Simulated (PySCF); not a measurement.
# Md⁸⁵⁺: ionisation energy

Md⁸⁵⁺ [Ne] 3s2 3p4 (3P) → Md⁸⁶⁺ [Ne] 3s2 3p3 (4S), as a difference of total energies. Computed with PySCF 2.14 in an even-tempered Gaussian basis (16 s from 32 bohr⁻², ratio 2.5; 13 p from 41 bohr⁻², ratio 2.5; 4 d from 160 bohr⁻², ratio 2.7; 4 f from 240 bohr⁻², ratio 2.7), with scalar relativity by spin-free X2C-1e. Correlated levels: outer shells: 1s2 frozen; virtual orbitals above 40 to 60 times the deepest correlated orbital energy dropped. The calculations carry no spin-orbit coupling.

| method | ionisation energy (eV) |
| --- | --- |
| UHF | 12963.3 |
| MP2 (outer shells) | 12964.8 |
| SCS-MP2 (outer shells) | 12964.9 |
| CCSD (outer shells) | 12964.8 |
| CCSD(T) (outer shells) | 12964.8 |

Spin-orbit coupling is strong in these open shells (close to jj coupling). The scalar numbers leave it out and a first-order estimate fails, so it can dominate the gap to the real levels.

The ground level that NIST lists for one species does not belong to the high-spin term computed here, so part of any gap is the choice of state.

Breit and QED terms and the two-electron picture change are absent.

For comparison: 12500 ± 220 eV (theoretical estimate listed by NIST; NIST Atomic Spectra Database, ionization energies).
